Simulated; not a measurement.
Cost and result up the ladder for Cu(CO)(CN) (CuC2NO) (5 atoms). Total charge 0; singlet. Geometry: PBE0-D4/def2-SVP.

```xyz
5

Cu   -0.011    0.014   -0.017
C    -1.256    1.343   -0.287
O    -2.022    2.156   -0.438
C     1.251   -1.337    0.278
N     2.037   -2.176    0.462
```

The program on 4 threads of AMD EPYC 7B13 on a shared host. Times are rough, and most runs start from the orbitals of an earlier one. r2SCAN0-D4/def2-TZVP serves as the yardstick here, not as an exact answer. Differences are given only for rows in sets of like size (and for xTB, whose basis is part of the method), since another set adds its own error. Binding counts from free atoms at the same level (Cu doublet, C triplet, O triplet, N quartet; other spins of the atoms weren't run), without zero-point energy or a counterpoise term.

B3LYP takes the VWN-RPA correlation. Correlated methods freeze 13 core orbitals.

Correlated methods converge slowly with the basis.

```json
{"level": "PBE-D4/def2-SVP", "functions": "87", "wall time": "0.6 s", "binding energy per atom (eV)": "5.42", "difference from r2SCAN0-D4/def2-TZVP (eV)": "–", "remarks": "–"}
{"level": "PBE0-D4/def2-SVP", "functions": "87", "wall time": "0.85 s", "binding energy per atom (eV)": "5.04", "difference from r2SCAN0-D4/def2-TZVP (eV)": "–", "remarks": "–"}
{"level": "PBE-D4/def2-TZVP", "functions": "169", "wall time": "1.1 s", "binding energy per atom (eV)": "5.28", "difference from r2SCAN0-D4/def2-TZVP (eV)": "0.56", "remarks": "–"}
{"level": "BLYP-D4/def2-TZVP", "functions": "169", "wall time": "1.2 s", "binding energy per atom (eV)": "5.11", "difference from r2SCAN0-D4/def2-TZVP (eV)": "0.39", "remarks": "–"}
{"level": "B3LYP-D4/def2-TZVP", "functions": "169", "wall time": "1.3 s", "binding energy per atom (eV)": "4.92", "difference from r2SCAN0-D4/def2-TZVP (eV)": "0.20", "remarks": "–"}
{"level": "PBE-D4/def2-TZVPD", "functions": "199", "wall time": "1.4 s", "binding energy per atom (eV)": "5.28", "difference from r2SCAN0-D4/def2-TZVP (eV)": "0.56", "remarks": "–"}
{"level": "MP2/def2-TZVP", "functions": "169", "wall time": "1.7 s", "binding energy per atom (eV)": "5.14", "difference from r2SCAN0-D4/def2-TZVP (eV)": "0.42", "remarks": "test for broken spin undecided"}
{"level": "r2SCAN-D4/def2-TZVP", "functions": "169", "wall time": "1.9 s", "binding energy per atom (eV)": "5.00", "difference from r2SCAN0-D4/def2-TZVP (eV)": "0.29", "remarks": "–"}
{"level": "PBE0-D4/def2-TZVP (with forces)", "functions": "169", "wall time": "2.2 s", "binding energy per atom (eV)": "4.94", "difference from r2SCAN0-D4/def2-TZVP (eV)": "0.22", "remarks": "–"}
{"level": "r2SCAN0-D4/def2-TZVP", "functions": "169", "wall time": "2.3 s", "binding energy per atom (eV)": "4.72", "difference from r2SCAN0-D4/def2-TZVP (eV)": "0.00", "remarks": "–"}
{"level": "RPA@PBE/def2-TZVP", "functions": "169", "wall time": "2.4 s", "binding energy per atom (eV)": "4.58", "difference from r2SCAN0-D4/def2-TZVP (eV)": "-0.14", "remarks": "–"}
{"level": "r2SCAN-D4/def2-TZVPD", "functions": "199", "wall time": "2.4 s", "binding energy per atom (eV)": "5.00", "difference from r2SCAN0-D4/def2-TZVP (eV)": "0.29", "remarks": "–"}
{"level": "PBE-QIDH/def2-TZVP", "functions": "169", "wall time": "2.7 s", "binding energy per atom (eV)": "4.90", "difference from r2SCAN0-D4/def2-TZVP (eV)": "0.18", "remarks": "test for broken spin undecided"}
{"level": "CCSD(T)/def2-TZVPP", "functions": "188", "wall time": "35 s", "binding energy per atom (eV)": "4.80", "difference from r2SCAN0-D4/def2-TZVP (eV)": "0.08", "remarks": "test for broken spin undecided"}
```
